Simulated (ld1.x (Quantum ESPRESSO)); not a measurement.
## Plane-wave convergence, RRKJ potential for manganese

* Element: manganese
* Generator: ld1.x (Quantum ESPRESSO) 7.5
* Type: norm-conserving RRKJ (Kleinman–Bylander form)
* Functional: LDA (PZ)
* Relativity: scalar-relativistic
* Frozen core: [Ne]
* Valence charge: 15
* Reference configuration: 3s2 3p6 3d5 4s2 4p0
* Partial waves: 3s (bound): rc 1.05 bohr; 3p (bound): rc 1.00 bohr; 3d (bound): rc 1.20 bohr
* Local potential: the d channel
* Core correction: Bessel-smoothed model core inside 1.05 bohr
* rho0: 0.001

Occupied shells without a wave of their own: 4s. They enter only through the test configuration that unscreens the potential, and ld1.x also counts them in the model core charge.

The pseudo-atom Hamiltonian at the reference potential is diagonalised in spherical Bessel functions j_l(qr) that vanish at 20 bohr, with q² up to the cutoff. All-electron valence levels (Ry): 3s -6.2771, 4s -0.3888, 3p -4.0046, 4p -0.1084, 3d -0.5150.

Problem. How do the lowest levels (Ry) of each channel move with the cutoff, and are there ghosts?

Solution.

```csv
cutoff (Ry),s #1,s #2,s #3,p #1,p #2,d #1,f #1,Σ f·Δε (mRy)
8,-5.4160,-0.3170,0.0133,-1.6079,-0.0239,0.0553,0.1114,19093.0
21,-5.7013,-0.3681,0.0078,-3.3804,-0.0831,0.0523,0.1114,7770.1
45,-5.9942,-0.3776,0.0070,-3.9796,-0.1062,0.0111,0.1114,3364.1
90,-6.2658,-0.3859,0.0063,-3.9939,-0.1067,-0.4384,0.1114,471.0
160,-6.2771,-0.3861,0.0063,-4.0045,-0.1069,-0.5148,0.1114,2.2
300,-6.2771,-0.3861,0.0063,-4.0047,-0.1069,-0.5150,0.1114,0.2
400,-6.2771,-0.3861,0.0063,-4.0047,-0.1069,-0.5150,0.1114,0.0
```

Result: no extra level below or beside the all-electron valence levels (s, p, d, f tested); 10 mRy is reached at 140 Ry and 1 mRy at 230 Ry.

ld1.x takes every shell without a wave as core, so the model core holds the 4s electrons as well and exchange and correlation see them twice. This cancels in the reference configuration, but the file is broken for other ones, and its errors say nothing about a proper core correction. Its largest configuration-test error is -921 meV.

Run time: the run behind this took 2.2 s on one thread (processor not recorded).
